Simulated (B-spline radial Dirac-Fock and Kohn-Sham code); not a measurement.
## Total conversion coefficients of No against transition energy

Model: a Dirac-Hartree-Slater potential of the neutral atom with a Latter tail (no hole, which puts coefficients of high multipoles low close above an edge), finite nucleus with surface currents. Program: a radial atomic solver. Subshells within 1 keV of threshold and pair formation are left out.

| energy (keV) | E1 | E2 | E4 | M1 | M3 | M5 |
| --- | --- | --- | --- | --- | --- | --- |
| 10.7 | 14.6 | 473000 | 1.31e+11 | 2540 | 2.29e+09 | 3.57e+14 |
| 20 | 2.82 | 21500 | 7.09e+08 | 393 | 3.30e+07 | 7.06e+11 |
| 21.7 | 2.28 | 14400 | 3.65e+08 | 308 | 1.91e+07 | 3.20e+11 |
| 32.3 | 2.98 | 7160 | 1.90e+07 | 368 | 3.81e+06 | 9.37e+09 |
| 45.3 | 1.26 | 1380 | 1.80e+06 | 136 | 431000 | 5.00e+08 |
| 49.9 | 0.987 | 868 | 937000 | 102 | 234000 | 2.20e+08 |
| 50 | 0.982 | 860 | 925000 | 101 | 231000 | 2.17e+08 |
| 52.6 | 0.863 | 674 | 659000 | 87.3 | 168000 | 1.42e+08 |
| 65.3 | 0.496 | 240 | 159000 | 46.2 | 44000 | 2.36e+07 |
| 100 | 0.168 | 32.5 | 10400 | 13.3 | 3480 | 777000 |
| 101 | 0.163 | 31.0 | 9790 | 13.0 | 3280 | 719000 |
| 107 | 0.141 | 23.8 | 6830 | 11.0 | 2360 | 459000 |
| 138 | 0.0747 | 7.49 | 1430 | 5.26 | 570 | 66200 |
| 148 | 0.0628 | 5.48 | 935 | 4.31 | 390 | 39400 |
| 200 | 0.119 | 1.61 | 158 | 7.81 | 104 | 4520 |
| 221 | 0.0958 | 1.09 | 88.9 | 5.89 | 67.4 | 2280 |
| 243 | 0.0782 | 0.768 | 52.1 | 4.51 | 45.4 | 1210 |
| 274 | 0.0608 | 0.502 | 26.9 | 3.22 | 27.9 | 558 |
| 375 | 0.0322 | 0.186 | 5.32 | 1.35 | 8.41 | 86.4 |
| 414 | 0.0266 | 0.141 | 3.31 | 1.03 | 5.87 | 50.4 |
| 443 | 0.0234 | 0.117 | 2.42 | 0.851 | 4.61 | 35.3 |
| 484 | 0.0198 | 0.0936 | 1.63 | 0.668 | 3.38 | 22.5 |
| 500 | 0.0187 | 0.0864 | 1.42 | 0.611 | 3.03 | 19.2 |
| 844 | 0.00741 | 0.0275 | 0.202 | 0.147 | 0.557 | 1.91 |
| 875 | 0.00697 | 0.0256 | 0.180 | 0.133 | 0.499 | 1.66 |
| 1000 | 0.00557 | 0.0198 | 0.120 | 0.0924 | 0.336 | 1.00 |
| 1060 | 0.00506 | 0.0177 | 0.102 | 0.0788 | 0.283 | 0.809 |
| 1230 | 0.00396 | 0.0134 | 0.0680 | 0.0524 | 0.185 | 0.480 |
| 2000 | 0.00179 | 0.00547 | 0.0211 | 0.0136 | 0.0502 | 0.104 |

Question: How fast do they fall between 1060 and 2000 keV?

Answer: As powers of the energy: E1 E^-1.63, E2 E^-1.85, E4 E^-2.48, M1 E^-2.77, M3 E^-2.73, M5 E^-3.24.

Values without a named source are computed, but for edge energies of neutral atoms, which are taken from tables.
